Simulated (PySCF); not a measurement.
The same groups moved round the core (benzene trifluoromethyl+silyl). All species are isolated molecules in the gas phase. Strings in code marks are SMILES.

The HOMO from two functionals at the same geometries (B3LYP-D3(BJ)/def2-SVP), both in PySCF: PBE-D3(BJ)/def2-TZVP and B3LYP-D3(BJ)/def2-TZVP. B3LYP has the VWN-RPA correlation part, as in Gaussian. 

```
species                       B3LYP-D3(BJ)/def2-TZVP (eV)
----------------------------  ---------------------------
`FC(F)(F)c1ccc([SiH3])cc1`                          -7.68
`c1cc([SiH3])cc(c1)C(F)(F)F`                        -7.62
`c1(C(F)(F)F)c([SiH3])cccc1`                        -7.59
```

Question: What does PBE-D3(BJ)/def2-TZVP give for each?

Answer: 
- `FC(F)(F)c1ccc([SiH3])cc1`: -6.88
- `c1cc([SiH3])cc(c1)C(F)(F)F`: -6.85
- `c1(C(F)(F)F)c([SiH3])cccc1`: -6.82
Over these rows, drawn at random from the members with no instability flagged (it was tested for open shells, ions and some series alone), PBE minus B3LYP-D3(BJ): mean +0.79 eV, from +0.78 eV to +0.80 eV.
